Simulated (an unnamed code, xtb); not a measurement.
**C4H5ClGe: 4 structures ranked**

4 gas-phase structures of C4H5ClGe, from a drawn sample of its isomers (lower ones may exist). Each was relaxed with GFN2-xTB:

A. `C#C/[C]([GeH3])=C/Cl`, a singlet
B. `Cl[C]1=CC=[CH][GeH2]1`, a singlet
C. `[Cl][GeH]1[CH]=CC=[CH]1`, a singlet
D. `ClC1=[CH][GeH2][CH]=C1`, a singlet

Q: Which do you expect lowest at r2SCAN-D4/def2-SVP//GFN2-xTB, and how would the others follow?

A: Calculated order at r2SCAN-D4/def2-SVP//GFN2-xTB: C (0.0), D (116.9), B (126.5), A (278.0) kJ/mol.

Energies above the lowest of each column, in kJ/mol; the last columns are at r2SCAN-D4/def2-SVP geometries and were run for some of them only (a dash: not run or not comparable):

```
structure  GFN2-xTB  HF/STO-3G  r2SCAN-D4/def2-SVP//GFN2-xTB  r2SCAN-D4/def2-SVP  CCSD(T)/def2-SVP + ΔMP2/def2-TZVPP
        C       0.0        0.0                           0.0                 0.0                                 0.0
        D     109.4      132.8                         116.9               119.6                               123.0
        B     115.1      139.9                         126.5               128.7                               133.2
        A     202.9      335.1                         278.0                   –                                   –
```

Every level run on C puts it lowest or level with the lowest. Frequencies (GFN2-xTB) were run for B, C, D alone. ΔMP2 is the change of the MP2 energy from the smaller to the larger basis.

Over these structures GFN2-xTB departs from r2SCAN-D4/def2-SVP//GFN2-xTB by 25.8 kJ/mol on average once a common shift is removed. The r2SCAN-D4/def2-SVP//GFN2-xTB energy: about 1.8 s on a shared host (unnamed code, xtb 6.7.1).

Hardware for the timed runs behind this: 4 threads of Arm Neoverse V1. The machines were shared, and the unnamed code was a development build.
